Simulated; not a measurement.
[Os(CN)6]4- (OsC₆N₆⁴⁻). Charge -4, multiplicity 1. Geometry PBE-D4/def2-SVP.

```xyz
13

Os    0.000    0.000    0.000
C     1.857    0.559   -0.805
N     2.916    0.878   -1.263
C    -1.857   -0.559    0.805
N    -2.916   -0.878    1.263
C     0.351    1.231    1.664
N     0.550    1.933    2.613
C    -0.351   -1.231   -1.664
N    -0.550   -1.933   -2.613
C     0.915   -1.606    0.995
N     1.436   -2.522    1.563
C    -0.915    1.606   -0.995
N    -1.437    2.522   -1.563
```

In the def2 sets Os takes a core potential; there is no spin–orbit coupling. A multiply charged anion in the gas phase is held together partly by the finite basis. A triplet lies near this restricted singlet, and broken spin symmetry wasn't tried. At LDA (SPW92)/def2-TZVPD, PBE-D4/def2-SVPD, PBE-D4/def2-TZVPD, PBE0-D4/def2-SVPD and others the highest occupied level of the charge -4 singlet lies above zero (up to 9.60 eV). The electron is either unbound and held by the finite basis, or the level is raised by self-interaction error. At PBE0-D4/def2-TZVPD a triplet of charge -4 lies 2.36 eV below the restricted singlet, each at its own geometry.

Estimate the orbital energies around the gap (eV) with LDA (SPW92)/def2-TZVPD, PBE-D4/def2-SVPD, PBE-D4/def2-TZVPD, PBE0-D4/def2-SVPD, PBE0-D4/def2-TZVPD.


| orbital | LDA (SPW92)/def2-TZVPD | PBE-D4/def2-SVPD | PBE-D4/def2-TZVPD | PBE0-D4/def2-SVPD | PBE0-D4/def2-TZVPD |
| --- | --- | --- | --- | --- | --- |
| HOMO−13 | 5.90 | 6.42 | 6.15 | 4.91 | 4.71 |
| HOMO−12 | 5.90 | 6.42 | 6.15 | 4.91 | 4.71 |
| HOMO−11 | 6.36 | 6.87 | 6.62 | 5.49 | 5.31 |
| HOMO−10 | 6.36 | 6.87 | 6.62 | 5.49 | 5.31 |
| HOMO−9 | 6.36 | 6.87 | 6.62 | 5.49 | 5.31 |
| HOMO−8 | 6.60 | 7.11 | 6.85 | 5.74 | 5.56 |
| HOMO−7 | 6.60 | 7.11 | 6.85 | 5.74 | 5.56 |
| HOMO−6 | 6.60 | 7.11 | 6.85 | 5.74 | 5.56 |
| HOMO−5 | 6.99 | 7.51 | 7.21 | 6.09 | 5.87 |
| HOMO−4 | 6.99 | 7.51 | 7.21 | 6.09 | 5.87 |
| HOMO−3 | 6.99 | 7.51 | 7.21 | 6.09 | 5.87 |
| HOMO−2 | 9.07 | 9.60 | 9.32 | 8.56 | 8.36 |
| HOMO−1 | 9.07 | 9.60 | 9.32 | 8.56 | 8.36 |
| HOMO | 9.07 | 9.60 | 9.32 | 8.56 | 8.36 |
| LUMO | 10.25 | 13.79 | 10.18 | 14.42 | 10.50 |
| LUMO+1 | 10.25 | 14.31 | 10.18 | 15.25 | 10.50 |
| LUMO+2 | 10.25 | 14.31 | 10.18 | 15.25 | 10.50 |
| LUMO+3 | 11.61 | 14.31 | 11.61 | 15.25 | 12.09 |
| LUMO+4 | 12.63 | 14.83 | 12.62 | 15.60 | 13.18 |
| LUMO+5 | 12.63 | 14.83 | 12.62 | 15.60 | 13.18 |

Run times: 5 timed runs behind this (inputs of 13 atoms) needed 3.8 to 16 s of wall time each (median 7 s), on 6 threads of Intel Xeon at 2.7 GHz. For example: PBE-D4/def2-SVPD single point, 3.8 s; PBE0-D4/def2-SVPD single point, 7 s; PBE-D4/def2-TZVPD single point, 8.5 s; PBE0-D4/def2-TZVPD single point, 16 s. Launch command: `dft run in.yaml --threads 6 --pin off --events-out ev --progress --plain --max-ram 7833MiB`. The times give a sense of scale, and aren't a controlled comparison. The hosts were shared, so the times are rough. The program was a development build.
